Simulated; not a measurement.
Input (PBE-QIDH/def2-TZVPD):

Input:
```yaml
crystal:
  periodic: [false, false, false]
  atoms:
    - {symbol: Hg, position_ang: [0.00000000, 0.00000000, 0.00000000]}
    - {symbol: Br, position_ang: [0.00000000, 0.00000000, 2.42485796]}
    - {symbol: Br, position_ang: [-0.00000000, -0.00000000, -2.42485796]}
basis:
  gaussian:
    orbitals: def2-TZVPD
hamiltonian:
  xc: {name: PBE-QIDH}
magnetization: {spin_polarized: false}
correlation: {electrons: outside_noble_gas}
```

End of the output:

```
WARN dft: RAYON_NUM_THREADS=1 ignored (pool sized by the plan → 1); use --threads N
Functional definition: PBE-QIDH
integrals: 0.20 GiB planned
1101 factors; integrals over basis functions are off by at most 7.1e-4 eV
mean field: 0.93 GiB planned
mean field evaluation 1: about -144222.0307 eV, gradient 2.1e1 eV
mean field evaluation 2: about -144222.3012 eV, gradient 2.2e1 eV
mean field evaluation 4: about -144223.7022 eV, gradient 1.3e0 eV
mean field evaluation 8: about -144223.7107 eV, gradient 8.9e-2 eV
mean field evaluation 16: about -144223.7107 eV, gradient 4.6e-5 eV
mean field -144223.71071992 eV, -5300.1236106148 hartree, gradient 7.0e-6 eV, S^2 0.000000; 0 other end points of the search recorded, 0 dependent functions left out
32 core orbitals not correlated
reference -144223.71073603 eV, -5300.1236112069 hartree; 13, 13 occupied and 115, 115 virtual orbitals, 1101 factors
second order -19.78553565 eV of doubles, -0.00000000 eV of singles
Total energy: -144230.30591458 eV, -5300.3659795483 hartree
```
